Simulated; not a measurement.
The numbers below are computed, except where a source is named.
Effect of the nuclear size on neutral tennessine, [Rn] 5f14 6d10 7s2 7p5. Level of theory: Dirac Kohn-Sham, LDA (Slater exchange, Perdew-Wang correlation), spin-unpolarised, spherical densities, finite nucleus; open shells are shared between the two j in proportion to 2j + 1; Fermi nuclear charge, rms radius 6.13 fm (a radial shooting solver on a logarithmic mesh with Libxc functionals). The rms radius is varied about that value; shifts are against it.

rms radius (fm) = 5.1728: total energy shift (eV) -1330; density at nucleus (e/bohr^3) 6.596e+07; 1s1/2 shift (meV) -459000; 2s1/2 shift (meV) -104000; 6s1/2 shift (meV) -594; 6p1/2 shift (meV) -108; 7s1/2 shift (meV) -97.6; 7p1/2 shift (meV) -11.3; 7p3/2 shift (meV) 3.95
rms radius (fm) = 5.9266: total energy shift (eV) -281; density at nucleus (e/bohr^3) 5.721e+07; 1s1/2 shift (meV) -97000; 2s1/2 shift (meV) -22000; 6s1/2 shift (meV) -125; 6p1/2 shift (meV) -22.9; 7s1/2 shift (meV) -20.6; 7p1/2 shift (meV) -2.39; 7p3/2 shift (meV) 0.836
rms radius (fm) = 6.1289: total energy shift (eV) 0; density at nucleus (e/bohr^3) 5.524e+07; 1s1/2 shift (meV) 0.000; 2s1/2 shift (meV) 0.000; 6s1/2 shift (meV) 0.000; 6p1/2 shift (meV) 0.000; 7s1/2 shift (meV) 0.000; 7p1/2 shift (meV) 0.000; 7p3/2 shift (meV) 0.000
rms radius (fm) = 6.4966: total energy shift (eV) 510; density at nucleus (e/bohr^3) 5.197e+07; 1s1/2 shift (meV) 176000; 2s1/2 shift (meV) 39900; 6s1/2 shift (meV) 227; 6p1/2 shift (meV) 41.7; 7s1/2 shift (meV) 37.2; 7p1/2 shift (meV) 4.35; 7p3/2 shift (meV) -1.52
rms radius (fm) = 7.4037: total energy shift (eV) 1760; density at nucleus (e/bohr^3) 4.53e+07; 1s1/2 shift (meV) 609000; 2s1/2 shift (meV) 138000; 6s1/2 shift (meV) 782; 6p1/2 shift (meV) 145; 7s1/2 shift (meV) 128; 7p1/2 shift (meV) 15.1; 7p3/2 shift (meV) -5.27

Slopes of the eigenvalues against <r^2> in GHz/fm^2, as finite differences over the two radii next to the reference (eigenvalue slopes, not the field-shift constants of lines): 1s1/2 9320000, 2s1/2 2110000, 6s1/2 12000, 6p1/2 2210, 7s1/2 1970, 7p1/2 230, 7p3/2 -80.5.

Time and hardware: 5 timed runs behind this needed 0.25 s of wall time each, on one thread (processor not recorded).
